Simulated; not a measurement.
The francium ion Fr21+, 66 electrons, occupied as [Kr] 4d10 4f14 5s2 5p4 (the NIST ground configuration).

All-electron calculation, scalar-relativistic Kohn-Sham, LB94 model potential, spin-polarised, spherical densities, finite nucleus; open shells are filled with parallel spins first (spin-orbit coupling, left out, can overturn this in heavy ions); Fermi nuclear charge, rms radius 5.6951 fm. Program: a radial shooting solver on a logarithmic mesh with Libxc functionals.

Energy parts (Ry):
| part | energy |
|---|---|
| kinetic | 55575.8321 |
| electron-nucleus | -118714.8087 |
| Hartree | 15788.1602 |
(The LB94 potential has no energy functional, so no total or exchange-correlation energy is given.)

Orbitals (lengths in bohr, moments of r in powers of bohr; <r^-3> diverges for s and p1/2):
| orbital | occ. | eigenvalue (Ry) | <r^2> | <1/r> | <r^-3> |
|---|---|---|---|---|---|
| 1s up | 1 | -7507.075 | 0.0003048 | 111.5 | - |
| 1s down | 1 | -7507.072 | 0.0003048 | 111.5 | - |
| 2s up | 1 | -1405.508 | 0.004583 | 26.24 | - |
| 2s down | 1 | -1405.484 | 0.004583 | 26.24 | - |
| 2p up | 3 | -1194.894 | 0.003988 | 22.55 | 37830 |
| 2p down | 3 | -1194.860 | 0.003989 | 22.55 | 37830 |
| 3s up | 1 | -374.6481 | 0.02935 | 9.710 | - |
| 3s down | 1 | -374.6212 | 0.02935 | 9.710 | - |
| 3p up | 3 | -315.2411 | 0.03084 | 8.660 | 8986 |
| 3p down | 3 | -315.2150 | 0.03084 | 8.660 | 8986 |
| 3d up | 5 | -259.1326 | 0.02556 | 8.091 | 1049 |
| 3d down | 5 | -259.1113 | 0.02556 | 8.091 | 1049 |
| 4s up | 1 | -117.5253 | 0.1373 | 4.219 | - |
| 4s down | 1 | -117.4963 | 0.1375 | 4.217 | - |
| 4p up | 3 | -98.04892 | 0.1578 | 3.764 | 2296 |
| 4p down | 3 | -98.03306 | 0.1580 | 3.761 | 2293 |
| 4d up | 5 | -76.89217 | 0.1724 | 3.411 | 243.1 |
| 4d down | 5 | -76.88892 | 0.1726 | 3.409 | 242.7 |
| 4f up | 7 | -53.92736 | 0.1745 | 3.083 | 53.69 |
| 4f down | 7 | -53.92683 | 0.1747 | 3.081 | 53.60 |
| 5s up | 1 | -49.85890 | 0.5498 | 1.990 | - |
| 5s down | 1 | -49.84865 | 0.5468 | 1.999 | - |
| 5p up | 3 | -43.27759 | 0.6549 | 1.784 | 633.9 |
| 5p down | 1 | -43.22167 | 0.6510 | 1.793 | 642.2 |

The highest occupied level is 5p down at -588.06 eV. For comparison, the ionisation energy in NIST's Atomic Spectra Database is 590 eV (theoretical). In exact Kohn-Sham theory the highest level is minus the ionisation energy, but local and semilocal functionals leave it too shallow, through self-interaction and a potential that decays too fast; potentials with the right tail come closer. Summed over all electrons, <r^2> = 9.637 bohr^2, which gives a Langevin (diamagnetic) susceptibility term of -7.63 x 10^-6 cm^3/mol. The density falls to 0.001 e/bohr^3 at r = 1.67 bohr. Spin moment in Bohr magnetons: 2.

Time and hardware: the calculation behind this took 0.36 s of wall time on one thread (processor not recorded).
